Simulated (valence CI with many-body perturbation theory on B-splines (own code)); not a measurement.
## E1 line list for Ra57+

Method: configuration interaction combined with many-body perturbation theory (CI+MBPT): three valence electrons over a frozen Dirac-Fock core [Ar] 3d10, radial functions for each j: 11 s, 11 p, 10 d, 8 f, 5 g, 2 h, with the one-electron correlation potential Σ1 (screened to all orders), the two-electron term Σ2, the three-electron term Σ3, Breit, model QED; selected single and double excitations, second order for the rest, scaled by the run's own slope (own B-spline code, finite nucleus).

No measured spectrum was set against this ion. As an estimate, large intervals hold to a few tenths of a per cent, small ones and those within an open d or f shell to about a per cent.

Lines 1 to 50 of 560 in falling wavelength, among levels below 11094 × 10³ cm⁻¹, chosen from the strongest by gf and those to the six lowest levels. Wavelengths and rates use the calculated energies. Electric multipoles are in the length gauge with retardation, E1 and E2 with the static RPA response of the core. Weak lines are less certain than strong ones. Lines between different terms over intervals too small for the method are left out, as are lines whose strength nearly cancels. Where a level lies close to another of its J and parity, the split of strength between their lines is uncertain.

Levels are named by their leading jj configuration (3d3/2^4 stands for four electrons in 3d with j = 3/2), which in mixed levels can hold well under half, so a name can repeat and another be missing. Letters in brackets count levels of one name in rising energy.

| λ vac (nm) | Upper | Lower | A (s⁻¹) | log gf | Branch % |
| --- | --- | --- | --- | --- | --- |
| 10.97 | (4s^2 4p3/2) J=3/2 | (4s 4p1/2^2) J=1/2 | 9.08e+07 | -3.18 | 54.1 |
| 10.57 | (4s 4p1/2 4p3/2) J=3/2 [a] | (4s^2 4p3/2) J=3/2 | 4.42e+09 | -1.53 | 19.0 |
| 10.21 | (4p1/2 4p3/2 4f5/2) J=9/2 | (4s 4p3/2 4f5/2) J=7/2 [b] | 1.78e+10 | -0.55 | 1.0 |
| 10.18 | (4p1/2 4d3/2 4d5/2) J=9/2 | (4s 4d3/2 4d5/2) J=7/2 [b] | 1.65e+10 | -0.59 | 3.6 |
| 9.995 | (4p1/2 4p3/2 4d5/2) J=7/2 [b] | (4s 4p3/2 4d5/2) J=5/2 [b] | 2.28e+10 | -0.56 | 1.0 |
| 9.890 | (4p1/2 4p3/2 4f7/2) J=11/2 | (4s 4p3/2 4f7/2) J=9/2 [b] | 2.97e+10 | -0.28 | 2.0 |
| 9.844 | (4p1/2 4d5/2^2) J=9/2 | (4s 4d5/2^2) J=7/2 | 3.00e+10 | -0.36 | 2.0 |
| 9.794 | (4p1/2 4p3/2 4f7/2) J=9/2 [b] | (4s 4p3/2 4f7/2) J=7/2 [b] | 2.25e+10 | -0.49 | 1.8 |
| 9.765 | (4s 4p1/2 4f5/2) J=7/2 | (4s^2 4f5/2) J=5/2 | 3.21e+10 | -0.44 | 6.8 |
| 9.730 | (4s 4p1/2 4d5/2) J=7/2 | (4s^2 4d5/2) J=5/2 | 3.02e+10 | -0.47 | 5.5 |
| 9.653 | (4s 4p1/2 4p3/2) J=5/2 | (4s^2 4p3/2) J=3/2 | 2.57e+10 | -0.67 | 100.0 |
| 9.618 | (4p1/2 4d3/2 4d5/2) J=9/2 | (4s 4d3/2 4d5/2) J=9/2 | 1.83e+10 | -0.59 | 4.0 |
| 9.599 | (4s 4p1/2 4f7/2) J=9/2 | (4s^2 4f7/2) J=7/2 | 3.86e+10 | -0.27 | 12.9 |
| 9.541 | (4p1/2 4d5/2^2) J=5/2 | (4s 4d5/2^2) J=3/2 | 2.97e+10 | -0.61 | 2.1 |
| 9.462 | (4p1/2 4p3/2 4d5/2) J=9/2 | (4s 4p3/2 4d5/2) J=7/2 [a] | 1.59e+10 | -0.67 | 1.2 |
| 9.379 | (4s 4p1/2 4f7/2) J=7/2 [b] | (4s^2 4f7/2) J=7/2 | 3.20e+10 | -0.47 | 8.9 |
| 9.337 | (4s 4p1/2 4f5/2) J=5/2 [b] | (4s^2 4f5/2) J=5/2 | 3.12e+10 | -0.61 | 5.8 |
| 9.259 | (4s 4p1/2 4f7/2) J=5/2 | (4s^2 4f7/2) J=7/2 | 3.63e+10 | -0.55 | 7.6 |
| 9.213 | (4p1/2^2 4p3/2) J=3/2 | (4s 4p1/2 4p3/2) J=3/2 [b] | 2.85e+10 | -0.84 | 2.3 |
| 9.178 | (4s 4p1/2 4d5/2) J=5/2 [b] | (4s^2 4d5/2) J=5/2 | 2.95e+10 | -0.65 | 4.8 |
| 9.162 | (4s 4p1/2^2) J=1/2 | (4s^2 4p1/2) J=1/2 | 5.95e+10 | -0.82 | 100.0 |
| 9.135 | (4p1/2 4p3/2 4d5/2) J=5/2 [a] | (4s 4p3/2 4d5/2) J=3/2 [a] | 2.93e+10 | -0.66 | 1.5 |
| 9.096 | (4p1/2^2 4d5/2) J=5/2 | (4s 4p1/2 4d5/2) J=3/2 | 3.35e+10 | -0.60 | 5.1 |
| 9.084 | (4p1/2 4p3/2 4d3/2) J=7/2 | (4s 4p3/2 4d3/2) J=7/2 | 2.69e+10 | -0.57 | 1.3 |
| 9.073 | (4p1/2 4d5/2^2) J=5/2 | (4s 4d5/2^2) J=5/2 | 3.07e+10 | -0.64 | 2.2 |
| 9.069 | (4p1/2 4d5/2^2) J=3/2 | (4s 4d5/2^2) J=5/2 | 5.02e+10 | -0.61 | 3.3 |
| 8.953 | (4p1/2^2 4d5/2) J=5/2 | (4s 4p1/2 4d5/2) J=5/2 [b] | 4.12e+10 | -0.53 | 6.2 |
| 8.943 | (4p1/2 4p3/2 4f5/2) J=7/2 [a] | (4s 4p3/2 4f5/2) J=7/2 [a] | 2.61e+10 | -0.60 | 1.2 |
| 8.894 | (4p1/2 4d5/2^2) J=9/2 | (4s 4d5/2^2) J=9/2 | 2.88e+10 | -0.47 | 1.9 |
| 8.885 | (4p1/2^2 4f5/2) J=5/2 | (4s 4p1/2 4f5/2) J=3/2 | 4.28e+10 | -0.52 | 5.8 |
| 8.853 | (4p1/2 4d3/2^2) J=3/2 | (4s 4d3/2^2) J=5/2 | 5.47e+10 | -0.59 | 0.9 |
| 8.833 | (4p1/2^2 4f5/2) J=5/2 | (4s 4p1/2 4f5/2) J=5/2 [b] | 5.30e+10 | -0.43 | 7.1 |
| 8.819 | (4p1/2 4d5/2^2) J=7/2 | (4s 4d5/2^2) J=9/2 | 5.56e+10 | -0.29 | 2.7 |
| 8.818 | (4p1/2^2 4f7/2) J=7/2 | (4s 4p1/2 4f7/2) J=5/2 | 5.53e+10 | -0.29 | 11.7 |
| 8.796 | (4p1/2 4p3/2 4f7/2) J=5/2 [b] | (4s 4p3/2 4f7/2) J=3/2 | 4.49e+10 | -0.51 | 2.2 |
| 8.739 | (4p1/2 4p3/2 4f5/2) J=9/2 | (4s 4p3/2 4f7/2) J=9/2 [a] | 2.56e+10 | -0.53 | 1.4 |
| 8.728 | (4p1/2 4p3/2 4d5/2) J=3/2 [a] | (4s 4p3/2 4d5/2) J=5/2 [a] | 5.80e+10 | -0.58 | 2.7 |
| 8.712 | (4p1/2^2 4f7/2) J=7/2 | (4s 4p1/2 4f7/2) J=7/2 [b] | 5.93e+10 | -0.27 | 12.5 |
| 8.654 | (4p1/2 4p3/2 4f7/2) J=9/2 [b] | (4s 4p3/2 4f5/2) J=9/2 | 2.46e+10 | -0.56 | 1.9 |
| 8.639 | (4s 4p1/2 4p3/2) J=3/2 [b] | (4s^2 4p3/2) J=3/2 | 3.89e+10 | -0.76 | 2.4 |
| 8.627 | (4p1/2 4p3/2 4d5/2) J=5/2 [a] | (4s 4p3/2 4d5/2) J=5/2 [a] | 3.60e+10 | -0.62 | 1.8 |
| 8.546 | (4p1/2 4p3/2 4f5/2) J=7/2 [b] | (4s 4p3/2 4f5/2) J=9/2 | 5.32e+10 | -0.33 | 1.9 |
| 8.530 | (4p1/2^2 4f7/2) J=7/2 | (4s 4p1/2 4f7/2) J=9/2 | 8.31e+10 | -0.14 | 17.5 |
| 8.528 | (4p1/2 4p3/2 4f7/2) J=7/2 [a] | (4s 4p3/2 4f7/2) J=9/2 [a] | 5.90e+10 | -0.29 | 2.7 |
| 8.497 | (4s 4p1/2 4p3/2) J=1/2 | (4s^2 4p3/2) J=3/2 | 4.71e+10 | -0.99 | 1.6 |
| 8.494 | (4p1/2 4p3/2 4f7/2) J=9/2 [a] | (4s 4p3/2 4f7/2) J=11/2 | 6.14e+10 | -0.18 | 2.8 |
| 8.487 | (4p1/2^2 4d3/2) J=3/2 | (4s 4p1/2 4d3/2) J=5/2 | 9.43e+10 | -0.39 | 41.3 |
| 8.484 | (4p1/2^2 4d5/2) J=5/2 | (4s 4p1/2 4d5/2) J=7/2 | 8.55e+10 | -0.26 | 12.9 |
| 8.482 | (4p1/2^2 4f5/2) J=5/2 | (4s 4p1/2 4f5/2) J=7/2 | 8.64e+10 | -0.25 | 11.7 |
| 8.480 | (4p1/2 4d3/2 4d5/2) J=7/2 [b] | (4s 4d3/2 4d5/2) J=9/2 | 5.85e+10 | -0.30 | 1.7 |

Run time: the calculation behind this needed 86 s of wall time on one thread of Arm Neoverse V2. The host was shared, so the time is rough.
